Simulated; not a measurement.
All-electron atom: Co2+ in [Ar] 3d6 4s1 (not the ground configuration). Calculated with a radial shooting solver on a logarithmic mesh with Libxc functionals: non-relativistic Kohn-Sham, revPBE, spin-unpolarised, spherical densities, point nucleus.

Normalised radial functions P(r) = r R(r), r in bohr:

| r | 4s |
|---|---|
| 0.003762 | 0.0353 |
| 0.005018 | 0.0454 |
| 0.006639 | 0.0574 |
| 0.008855 | 0.0719 |
| 0.01172 | 0.0875 |
| 0.0155 | 0.1033 |
| 0.02068 | 0.1172 |
| 0.02736 | 0.1241 |
| 0.0362 | 0.1183 |
| 0.04828 | 0.0916 |
| 0.06388 | 0.0393 |
| 0.08452 | -0.0388 |
| 0.1127 | -0.1322 |
| 0.1492 | -0.2028 |
| 0.1989 | -0.2054 |
| 0.2632 | -0.1022 |
| 0.3483 | 0.0923 |
| 0.4645 | 0.2930 |
| 0.6146 | 0.3496 |
| 0.8132 | 0.1810 |
| 1.085 | -0.1764 |
| 1.435 | -0.5352 |
| 1.899 | -0.7280 |
| 2.533 | -0.6678 |
| 3.351 | -0.4296 |
| 4.469 | -0.1822 |
| 5.914 | -0.0475 |
| 7.825 | -0.0065 |
| 10.44 | -0.0004 |
| 13.81 | 0.0000 |

4s: eigenvalue -22.708 eV, 3 radial nodes at r = 0.0743, 0.308, 0.951 bohr, <r> = 2.36 bohr, 90 % of the charge inside 3.47 bohr.

Timing: the run behind this needed 0.11 s of wall time on one thread (processor not recorded).
